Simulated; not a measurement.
Values are calculated unless marked as measured or tabulated.
Orbital eigenvalues (eV) of the actinium ion Ac3+, [Rn], at several levels of relativity; Dirac values are averaged over j with weights 2j + 1. Spin-unpolarised spherical Kohn-Sham, PBEsol, point nucleus unless stated (finite: rms radius 5.6697 fm), a radial shooting solver on a logarithmic mesh with Libxc functionals. A level marked "c x" has the speed of light scaled by that factor and shares open shells by 2j + 1; other Dirac levels either fill j = l - 1/2 first or share by 2j + 1.

3d: non-rel. -3274.1; scalar-rel. -3254.9; Dirac, c x 1.5 -3263.8; Dirac, c x 5 -3273.3; change of magnitude, last against first (%) -0.02
4s: non-rel. -1006.0; scalar-rel. -1246.6; Dirac, c x 1.5 -1094.3; Dirac, c x 5 -1013.2; change of magnitude, last against first (%) +0.71
4p: non-rel. -886.04; scalar-rel. -956.13; Dirac, c x 1.5 -918.20; Dirac, c x 5 -888.72; change of magnitude, last against first (%) +0.30
4d: non-rel. -662.81; scalar-rel. -651.10; Dirac, c x 1.5 -657.45; Dirac, c x 5 -662.38; change of magnitude, last against first (%) -0.07
4f: non-rel. -355.25; scalar-rel. -322.86; Dirac, c x 1.5 -340.82; Dirac, c x 5 -353.99; change of magnitude, last against first (%) -0.36
5s: non-rel. -231.26; scalar-rel. -284.75; Dirac, c x 1.5 -250.63; Dirac, c x 5 -232.82; change of magnitude, last against first (%) +0.68
5p: non-rel. -186.33; scalar-rel. -197.03; Dirac, c x 1.5 -191.46; Dirac, c x 5 -186.75; change of magnitude, last against first (%) +0.23
5d: non-rel. -108.87; scalar-rel. -102.02; Dirac, c x 1.5 -105.85; Dirac, c x 5 -108.61; change of magnitude, last against first (%) -0.24
6s: non-rel. -53.177; scalar-rel. -62.267; Dirac, c x 1.5 -56.397; Dirac, c x 5 -53.435; change of magnitude, last against first (%) +0.49
6p: non-rel. -40.577; scalar-rel. -41.290; Dirac, c x 1.5 -40.981; Dirac, c x 5 -40.609; change of magnitude, last against first (%) +0.08
5f (empty): non-rel. -26.365; scalar-rel. -20.987; Dirac, c x 1.5 -23.875; Dirac, c x 5 -26.140; change of magnitude, last against first (%) -0.85
7s (empty): non-rel. -18.313; scalar-rel. -20.260; Dirac, c x 1.5 -19.020; Dirac, c x 5 -18.370; change of magnitude, last against first (%) +0.31

Time and hardware: 4 timed runs behind this needed 0.13 to 0.19 s of wall time each, on one thread (processor not recorded).
